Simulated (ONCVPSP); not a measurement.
Ir ONCV: all-electron and pseudo phase curves

- Element: Ir
- Generator: ONCVPSP 4.0.1
- Type: optimised norm-conserving Vanderbilt (ONCV)
- Functional: PW91
- Relativity: scalar-relativistic
- Frozen core: [Kr] 4d10 4f14
- Valence charge: 17
- Reference configuration: 5s2 5p6 5d7 6s1.5 6p0.5
- Partial waves: 5s+6s: rc 1.80 bohr, ncon 4, nbas 7, qcut 7.8 1/bohr, 2 projectors; 5p+6p: rc 2.10 bohr, ncon 4, nbas 9, qcut 7.2 1/bohr, 2 projectors; 5d: rc 2.35 bohr, ncon 4, nbas 9, qcut 7.1 1/bohr, 2 projectors, debl 1.8 Ha
- Local potential: polynomial inside 1.25 bohr (lpopt 5, dvloc0 3 Ha)
- Core correction: Teter function, fcfact 5, rcfact 1.35

The phase is arctan(r·R′/R) of the radial function R(r), unwrapped; energies in Ha, scanned from -5 to 5 Ha. A pole is an energy at which the radial function vanishes at the test radius. The pseudo phase is shifted by a multiple of π to meet the all-electron one at the reference energy, and phase errors are pseudo minus all-electron; the curves can meet again beyond the range given. Levels narrower than the energy grid can be missing from the lists of poles.

| channel | radius (bohr) | reference energy (Ha) | poles, all-electron | poles, pseudo | unbroken range about the reference energy with phases within 0.05 rad | phase error 1 Ha above the reference energy (rad) |
| --- | --- | --- | --- | --- | --- | --- |
| s | 1.83 | -0.26 | -3.48, 4.30 | -3.48, 4.18 | the whole range | -0.001 |
| p | 2.13 | -0.06 | -1.92, 3.52 | -1.92, 3.46 | the whole range | -0.001 |
| d | 2.38 | -0.30 | 0.01, 3.98 | 0.01, 3.99 | the whole range | +0.000 |

Phases in the p channel:

```csv
E (Ha),all-electron,pseudo
-4.96,1.376,1.376
-4.72,1.368,1.368
-4.48,1.360,1.360
-4.24,1.350,1.350
-4.00,1.338,1.338
-3.76,1.324,1.324
-3.52,1.307,1.307
-3.28,1.284,1.284
-3.04,1.252,1.252
-2.80,1.201,1.201
-2.56,1.094,1.094
-2.32,0.658,0.658
-2.08,-1.272,-1.272
-1.84,-1.638,-1.638
-1.60,-1.747,-1.748
-1.36,-1.815,-1.815
-1.12,-1.874,-1.874
-0.88,-1.937,-1.937
-0.64,-2.015,-2.015
-0.40,-2.121,-2.121
-0.16,-2.279,-2.279
0.08,-2.537,-2.537
0.32,-2.955,-2.955
0.56,-3.479,-3.479
0.80,-3.898,-3.899
1.04,-4.156,-4.157
1.28,-4.313,-4.314
1.52,-4.415,-4.416
1.76,-4.486,-4.487
2.00,-4.539,-4.540
2.24,-4.580,-4.581
2.48,-4.613,-4.615
2.72,-4.640,-4.643
2.96,-4.665,-4.668
3.20,-4.686,-4.690
3.44,-4.706,-4.711
3.68,-4.725,-4.731
3.92,-4.743,-4.751
4.16,-4.762,-4.772
4.40,-4.781,-4.794
4.64,-4.801,-4.820
4.88,-4.824,-4.851
```

The ONCVPSP run behind this took 4.6 s of wall time on one thread (processor not recorded).
